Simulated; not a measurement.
Reaction (redistribution): `[Cl][InH][Cl]` + `COB(F)S` → `C[O][In]([Cl])[Cl]` + `FBS`

Computed with an electronic-structure code on PBE0-D4/def2-TZVP structures; ΔE is electronic, products minus reactants. CBS: MP2 limit from def2 TZ/QZ plus the TZ coupled-cluster correction, frozen cores. This one scheme is used for every species. Functionals use def2-TZVPP. def2 core potentials past Kr. For In outer-core shells are correlated without core-valence functions, which leaves a few kJ/mol of doubt a bond. Each species was taken in one conformer, which may not be the lowest.

CCSD(T)/CBS gives +114.8 kJ/mol.

Problem. Another level gave +125.0 kJ/mol. Which?
A. r2SCAN/def2-TZVPP
B. SCS-MP2/def2-TZVPP
C. HF/def2-TZVPP
D. ωB97M-V/def2-TZVPP

Solution. A. r2SCAN 125.0, SCS-MP2/def2-TZVPP 116.5, ωB97M-V 129.5, HF/def2-TZVPP 136.5 kJ/mol.

Largest T1 diagnostic among the species: 0.015.

From PBE to PBE0 (25 % exact exchange), in def2-TZVPP and without D4, ΔE moves by +10.5 kJ/mol. In def2-TZVPP, CCSD(T) changes the Hartree–Fock value by −16.3 kJ/mol (the triples alone add −4.2 kJ/mol) and MP2 changes it by −19.2 kJ/mol.

CCSD(T)/CBS has its own doubt, a few kJ/mol and more with outer-core shells, so smaller differences from it don't rank the levels.

Wall-clock times of runs on species here (4 to 9 atoms): PBE0-D4/def2-TZVPP single point (4 runs), 0.65 to 3.7 s each; PBE0-D4/def2-TZVP vibrational analysis (3 runs), 15 s to 2.4 min each. They ran on 2 to 4 threads of AMD EPYC 7R13 or Arm Neoverse V1 (where recorded). Some hosts were shared, and the program was a development build.
